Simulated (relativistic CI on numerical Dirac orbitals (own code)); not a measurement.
## One change at a time: Es39+

Base calculation: Dirac-Coulomb-Breit CI, separate exchange-only KLI orbitals for each configuration, model QED, unscaled Slater integrals.

Configurations in the expansion (outside the closed core [Ar] 3d10 4s2): 4p6.4d10.4f14, 4p6.4d10.4f13.5s, 4p6.4d10.4f12.5s2, 4p6.4d10.4f13.5p, 4p6.4d10.4f12.5s.5p, 4p6.4d10.4f13.5d, 4p6.4d10.4f12.5p2, 4p6.4d10.4f12.5s.5d, 4p6.4d9.4f14.5s, 4p6.4d9.4f13.5s2, 4p6.4d10.4f12.5p.5d, 4p6.4d10.4f13.5f, 4p6.4d9.4f13.5s.5p, 4p6.4d9.4f14.5p, 4p6.4d10.4f13.6s, 4p6.4d10.4f12.5d2, 4p6.4d10.4f13.5g, 4p6.4d9.4f13.5p2, 4p6.4d10.4f13.6p, 4p6.4d9.4f13.5s.5d, 4p6.4d8.4f14.5s2, 4p6.4d9.4f14.5d, 4p5.4d10.4f13.5s2, 4p6.4d10.4f13.6d, 4p6.4d9.4f13.5p.5d, 4p5.4d10.4f14.5s, 4p6.4d8.4f14.5s.5p, 4p6.4d10.4f13.6f, 4p5.4d10.4f13.5s.5p, 4p6.4d10.4f13.7s, 4p6.4d9.4f14.5f, 4p6.4d9.4f13.5d2, 4p6.4d10.4f13.7p, 4p6.4d8.4f14.5p2, 4p6.4d8.4f14.5s.5d, 4p5.4d10.4f13.5p2. Levels of other configurations are missing.

Variants: (1) valence Slater integrals scaled by 0.9; (2) one mean potential for all configurations; (3) only the first 3 configurations. Shifts of the energy above 4p6.4d10.4f14 1S_0, in eV, for the lowest level and the first level of each name with at least 55 % of one term (blank where a level changes its place among those of its configuration and J or its character, or is not in the variant):

| Level | Base | Δ(1) | Δ(2) | Δ(3) |
| --- | --- | --- | --- | --- |
| 4p6.4d10.4f14 1S_0 | 0.000 | 0.000 | 0.000 | 0.000 |
| 4p6.4d10.4f13.5s 3F°_4 | 246.742 | +0.034 | -0.704 | +0.114 |
| 4p6.4d10.4f13.5s 3F°_2 | 264.914 | +0.031 | -0.703 | +0.162 |
| 4p6.4d10.4f13.5p 3D_3 | 330.808 | +0.160 | -0.719 |  |
| 4p6.4d10.4f13.5p 3G_3 | 349.123 | +0.109 | -0.713 |  |
| 4p6.4d10.4f13.5p 3G_5 | 453.949 | +0.096 | -0.697 |  |
| 4p6.4d10.4f13.5p 3F_4 | 457.667 | -0.287 | -0.695 |  |
| 4p6.4d10.4f13.5p 3D_1 | 470.364 | +0.301 | -0.690 |  |
| 4p6.4d10.4f12.5s2 3H_6 | 503.560 | +0.667 | +0.447 | +1.420 |
| 4p6.4d10.4f12.5s2 3F_4 | 505.262 | +0.501 | +0.425 | +1.634 |
| 4p6.4d10.4f12.5s2 3H_5 | 521.032 | +0.723 | +0.592 | +1.410 |
| 4p6.4d10.4f12.5s2 3P_0 | 522.027 | -0.936 | +0.319 | +2.316 |
| 4p6.4d10.4f12.5s2 3F_3 | 523.710 | +0.493 | +0.570 | +1.605 |
| 4p6.4d10.4f12.5s2 3P_2 | 529.452 | -0.036 | +0.532 | +1.818 |
| 4p6.4d10.4f12.5s2 1I_6 | 531.174 | -0.340 | +0.515 | +1.511 |
| 4p6.4d10.4f12.5s2 3P_1 | 533.403 | -0.416 | +0.497 | +1.973 |
| 4p6.4d10.4f12.5s2 3H_4 | 540.303 | +0.633 | +0.730 | +1.490 |
| 4p6.4d10.4f12.5s2 1S_0 | 559.952 | -1.317 | +0.557 | +2.536 |
| 4p6.4d10.4f13.5d 3P°_2 | 581.518 | +0.457 | -0.757 |  |
| 4p6.4d10.4f12.5s.5p 3P°_0 | 596.721 | -0.465 | +0.280 |  |
| 4p6.4d10.4f13.5d 3H°_4 | 601.894 |  | -0.745 |  |

At this charge energies of transitions that change n are usually good to better than 1 %, and those within a shell (Δn = 0) to a few per cent.

Ionisation energy from the two ground configurations alone: base 1825.53 eV. The NIST ASD value (theoretical) is 1690 eV. The gap of more than 2 % comes from missing correlation, or from a tabulated value that is itself an estimate.

LS names give the leading component of a level, which can be under half, so a name can repeat, a term be missing and a line seem to break the LS rules.

Run times: 4 timed runs behind this needed 0.14 to 5.1 s of wall time each, on one thread (processor not recorded).
